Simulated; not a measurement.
Po2+, configuration [Hg] 6p1 6d1 (not the ground configuration).

Calculated with a radial shooting solver on a logarithmic mesh with Libxc functionals: scalar-relativistic Kohn-Sham, LDA (Slater exchange, Perdew-Wang correlation), spin-unpolarised, spherical densities, finite nucleus; Fermi nuclear charge, rms radius 5.5628 fm.

Energy parts (eV):
| part | energy |
|---|---|
| total | -603339.91 |
| kinetic | 686066.02 |
| electron-nucleus | -1507965.80 |
| Hartree | 229182.23 |
| exchange-correlation | -10622.35 |

Orbitals (lengths in bohr, moments of r in powers of bohr; r(90%) holds 90 % of the orbital's charge):
orbital,occ.,eigenvalue (eV),r(90%)
1s,2,-93160.37,0.0286
2s,2,-16834.66,0.102
2p,6,-14375.81,0.0975
3s,2,-4101.937,0.248
3p,6,-3401.572,0.256
3d,10,-2706.033,0.240
4s,2,-969.6716,0.530
4p,6,-740.0617,0.573
4d,10,-480.3692,0.616
4f,14,-195.0790,0.677
5s,2,-193.4401,1.15
5p,6,-127.7248,1.32
5d,10,-54.5746,1.74
5f,0,-6.5380,6.56
6s,2,-36.6699,2.79
6p,1,-23.4070,3.51
6d,1,-10.9642,5.46
7s,0,-11.9205,6.17

The highest occupied level is 6d at -10.964 eV. The configuration is held as typed, so some empty levels lie below it. Summed over all electrons, <r^2> = 60.56 bohr^2, which gives a Langevin (diamagnetic) susceptibility term of -48 x 10^-6 cm^3/mol. The density falls to 0.001 e/bohr^3 at r = 4.51 bohr.

Time and hardware: the run behind this took 0.22 s on one thread of Arm Neoverse N1. The host was shared with other jobs, which can slow a run.
